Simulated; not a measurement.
def2 core potentials replace the inner electrons of In.

**In11N11H28 rod of 4 cages (charge 0, multiplicity 1)**

Calculation: PBE-D3(BJ)/def2-SVP.

```
Item                                            Value
--------------------------------------  -------------
HOMO                                         -5.03 eV
dipole moment                                 22.35 D
LUMO                                         -2.75 eV
HOMO–LUMO gap                                 2.28 eV
vertical ionisation energy (Delta-SCF)        6.80 eV
total energy                            -2709.7308 Ha
```

```xyz
50

In     0.6002    -2.0083    -0.7935
N     -0.6713    -3.0505     0.6377
N     -0.6264    -0.6264    -1.8666
N      1.8848    -0.5800     0.5503
In    -1.9215    -4.5581    -0.5777
In    -1.9246    -1.9246    -3.2355
In    -2.0415    -2.0415     1.9400
In    -2.0082     0.6002    -0.7935
In     0.5722     0.5722    -3.2566
In     0.5987     0.5987     1.7440
In     3.2050     0.5314    -0.7612
N     -3.0865    -3.0864    -1.7340
N     -3.0505    -0.6713     0.6377
N     -0.5925    -0.5925     3.1067
N     -0.5800     1.8848     0.5503
N      1.8666     1.8666    -1.7639
In    -4.5581    -1.9214    -0.5777
In     0.5314     3.2050    -0.7612
N      1.8889     1.8889     3.1085
N      4.3256     1.9219     0.7430
In     3.2845     3.2845     2.0985
N      1.9219     4.3256     0.7430
H      1.8658    -2.9660    -1.5069
H     -0.0709    -3.6750     1.2023
H      2.4467    -1.2212     1.1346
H     -0.7466    -5.3682    -1.5915
H     -2.9265    -5.3086     0.6511
H     -0.7880    -3.0051    -4.0193
H     -3.0051    -0.7879    -4.0193
H     -2.8125    -2.8124     3.2916
H     -2.9660     1.8658    -1.5069
H      1.8523    -0.3810    -3.9728
H     -0.3810     1.8523    -3.9728
H      4.5369    -0.2561    -1.5390
H     -3.6813    -3.6813    -2.3404
H     -3.6750    -0.0709     1.2023
H     -1.1723    -0.0134     3.7324
H     -0.0134    -1.1724     3.7324
H     -1.2212     2.4467     1.1346
H      2.4195     2.4194    -2.4410
H     -5.3682    -0.7465    -1.5915
H     -5.3086    -2.9264     0.6511
H     -0.2560     4.5369    -1.5390
H      1.2737     2.4247     3.7408
H      2.4247     1.2737     3.7408
H      4.9544     1.3115     1.2893
H      4.9759     2.4727     0.1595
H      4.2402     4.2401     3.1913
H      1.3115     4.9544     1.2893
H      2.4727     4.9759     0.1595
```
Charge 0, spin multiplicity 1.
